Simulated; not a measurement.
Reaction (ligand exchange at the Sn–F bond): `[CH3][Sn]([CH3])([CH3])[F]` + HCl → `[CH3][Sn]([CH3])([CH3])[Cl]` + H–F

Calculated with an electronic-structure code (gas phase, PBE0-D4/def2-TZVP geometries, no zero-point term in ΔE). CCSD(T)/CBS adds triple-zeta CCSD(T) − MP2 to the extrapolated MP2 energy (def2 sets, frozen cores). This one scheme is used for every species. DFT in def2-TZVPP. B3LYP here is the variant with VWN-RPA as its local correlation; programs differ in this. HSE06 is defined as in plane-wave codes. def2 core potentials past Kr. For Sn outer-core shells are correlated without core-valence functions, which leaves a few kJ/mol of doubt a bond.

Problem. Is it downhill or uphill in electronic energy at CCSD(T)/CBS, and by how much? (Estimate.)

Solution. The calculation gave: Downhill: ΔE = -39.3 kJ/mol.

Problem. What do these levels give: ωB97M-V, PBE, r2SCAN, B3LYP, r2SCANh, HSE06, RPA@PBE/def2-TZVPP, HF/def2-SVP, MP2/def2-SVP, MP2/def2-TZVPP, MP2/CBS(def2), CCSD/CBS(def2)? (Best estimate.)

Solution. The calculation gave: ωB97M-V -33.7, PBE -28.7, r2SCAN -30.5, B3LYP -25.8, r2SCANh -33.4, HSE06 -37.0, RPA@PBE/def2-TZVPP -30.9, HF/def2-SVP -37.2, MP2/def2-SVP -29.3, MP2/def2-TZVPP -44.4, MP2/CBS(def2) -46.8, CCSD/CBS(def2) -38.7 kJ/mol.

Largest T1 diagnostic among the species: 0.011.

The D4 term adds −6.9 kJ/mol with B3LYP and −4.0 kJ/mol with PBE0; it sums over pairs of atoms, weighted by their polarisabilities, and B3LYP, whose exchange is more repulsive, gets the larger term. From PBE to PBE0 (25 % exact exchange), in def2-TZVPP and without D4, ΔE moves by −7.7 kJ/mol. At CCSD(T), def2-SVP lies +12.6 kJ/mol from the extrapolated value and def2-TZVPP +2.5 kJ/mol.

Wall times of runs on species here (2 to 14 atoms): PBE0-D4/def2-TZVPP single point (4 runs), 0.15 to 14 s each on 2 to 4 threads, plus one NVIDIA H100 GPU for one of the runs; PBE0-D4/def2-TZVP vibrational analysis (4 runs), 1.2 s to 3.8 min each on 2 to 4 threads, plus one NVIDIA H100 GPU for one of the runs. They ran on AMD EPYC 7R13 or Arm Neoverse V2 (where recorded). Some hosts and some GPUs were shared, so the times are rough. The program was a development build.
